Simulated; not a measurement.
Isolated molecules relaxed with PBE0-D4/def2-TZVP; ΔE leaves out vibrations. CCSD(T)/CBS adds triple-zeta CCSD(T) − MP2 to the extrapolated MP2 energy (def2 sets, frozen cores). DFT in def2-TZVPP. HSE06 is defined as in plane-wave codes. Scalar relativity is left out up to krypton. Each species was taken in one conformer, which may not be the lowest.

Consider the redistribution: `FC(F)(F)C1=CC(C(F)(F)F)=[O+][Zn-]([Cl])[O]1` + `OB(O)F` → `[F][Zn][Cl]` + `O[B-]1(O)OC(C(F)(F)F)=CC(C(F)(F)F)=[O+]1`.

`FC(F)(F)C1=CC(C(F)(F)F)=[O+][Zn-]([Cl])[O]1`:

Cartesian coordinates in Å:
```
F -0.669 -1.560 -3.000
C -0.854 -0.355 -2.469
F -0.017 0.494 -3.061
F -2.098 0.036 -2.731
C -0.641 -0.421 -0.946
C 0.345 0.375 -0.371
C 0.594 0.369 0.997
C 1.702 1.280 1.554
F 1.183 2.132 2.433
F 2.307 1.984 0.599
F 2.621 0.543 2.171
O 0.018 -0.305 1.887
Zn -1.428 -1.556 1.540
Cl -2.578 -2.807 2.780
O -1.420 -1.224 -0.375
H 0.934 1.016 -1.006
```

`OB(O)F`:

Cartesian coordinates in Å:
```
O -0.167 1.095 -0.112
B 0.140 -0.230 -0.163
O -0.234 -1.081 0.818
F 0.826 -0.727 -1.192
H 0.157 1.586 -0.870
H -0.722 -0.642 1.519
```

`[F][Zn][Cl]`:

```xyz
3

F    -1.600    0.865    0.341
Zn   -0.096    0.052    0.021
Cl    1.696   -0.917   -0.362
```

`O[B-]1(O)OC(C(F)(F)F)=CC(C(F)(F)F)=[O+]1`:

Cartesian coordinates in Å:
```
O 0.243 2.680 1.279
B -0.355 1.471 0.964
O -1.609 1.224 1.507
O -0.476 1.298 -0.594
C -0.423 0.167 -1.148
C -0.850 0.172 -2.616
F -0.048 0.968 -3.318
F -0.790 -1.051 -3.141
F -2.095 0.616 -2.731
C 0.031 -0.989 -0.537
C 0.579 -0.817 0.723
C 1.318 -1.955 1.428
F 2.596 -1.626 1.600
F 0.777 -2.188 2.616
F 1.269 -3.079 0.715
O 0.574 0.268 1.365
H 1.106 2.819 0.889
H -1.907 1.956 2.049
H 0.060 -1.935 -1.050
```

```json
{"level": "LDA (SPW92)", "ΔE (kJ/mol)": "99.8", "difference from CCSD(T)/CBS": "-25.1"}
{"level": "revPBE-D4", "ΔE (kJ/mol)": "105.1", "difference from CCSD(T)/CBS": "-19.8"}
{"level": "BLYP-D4", "ΔE (kJ/mol)": "114.6", "difference from CCSD(T)/CBS": "-10.3"}
{"level": "r2SCAN-D4", "ΔE (kJ/mol)": "119.6", "difference from CCSD(T)/CBS": "-5.3"}
{"level": "PBE0-D4", "ΔE (kJ/mol)": "119.6", "difference from CCSD(T)/CBS": "-5.3"}
{"level": "r2SCANh-D4", "ΔE (kJ/mol)": "123.5", "difference from CCSD(T)/CBS": "-1.4"}
{"level": "r2SCAN0-D4", "ΔE (kJ/mol)": "128.5", "difference from CCSD(T)/CBS": "3.6"}
{"level": "HSE06-D4", "ΔE (kJ/mol)": "119.6", "difference from CCSD(T)/CBS": "-5.3"}
{"level": "ωB97M-V", "ΔE (kJ/mol)": "119.8", "difference from CCSD(T)/CBS": "-5.1"}
{"level": "B2PLYP", "ΔE (kJ/mol)": "127.0", "difference from CCSD(T)/CBS": "2.1"}
{"level": "revPBE", "ΔE (kJ/mol)": "112.3", "difference from CCSD(T)/CBS": "-12.6"}
{"level": "r2SCAN", "ΔE (kJ/mol)": "120.5", "difference from CCSD(T)/CBS": "-4.4"}
{"level": "PBE0", "ΔE (kJ/mol)": "121.3", "difference from CCSD(T)/CBS": "-3.6"}
{"level": "BHLYP", "ΔE (kJ/mol)": "140.1", "difference from CCSD(T)/CBS": "15.2"}
{"level": "CAM-B3LYP", "ΔE (kJ/mol)": "126.7", "difference from CCSD(T)/CBS": "1.8"}
{"level": "HF/CBS(def2)", "ΔE (kJ/mol)": "162.6", "difference from CCSD(T)/CBS": "37.7"}
{"level": "CCSD(T)/CBS", "ΔE (kJ/mol)": "124.9", "difference from CCSD(T)/CBS": "0"}
```

Largest T1 diagnostic among the species: 0.016.

At CCSD(T), def2-SVP lies +35.6 kJ/mol from the extrapolated value and def2-TZVPP +1.3 kJ/mol. From r2SCAN to r2SCAN0 (25 % exact exchange), in def2-TZVPP and without D4, ΔE moves by +8.9 kJ/mol.

Wall-clock times of runs on species here (3 to 19 atoms): HSE06-D4/def2-TZVPP single point, 1.4 s on 2 threads; PBE0-D4/def2-TZVPP single point (4 runs), 1 to 2.2 s each on 2 to 11 threads, plus one NVIDIA H100 GPU for 2 of the runs; r2SCAN0-D4/def2-TZVPP single point (4 runs), 1.9 to 2.3 s each on 2 to 11 threads, plus one NVIDIA H100 GPU for 2 of the runs; B97M-V/def2-TZVPP single point (4 runs), 2.5 to 3.3 s each on 2 to 11 threads, plus one NVIDIA H100 GPU for 2 of the runs; CCSD(T)/def2-SVP single point (2 runs), 1.4 to 7.5 s each on 2 to 11 threads, plus one NVIDIA H100 GPU for one of the runs; CCSD(T)/def2-TZVPP single point (2 runs), 15 s to 1.7 min each on 2 to 11 threads, plus one NVIDIA H100 GPU for one of the runs. They ran on AMD EPYC 7R13 or Arm Neoverse V1 (where recorded). Some hosts were shared with other jobs. The program was a development build.
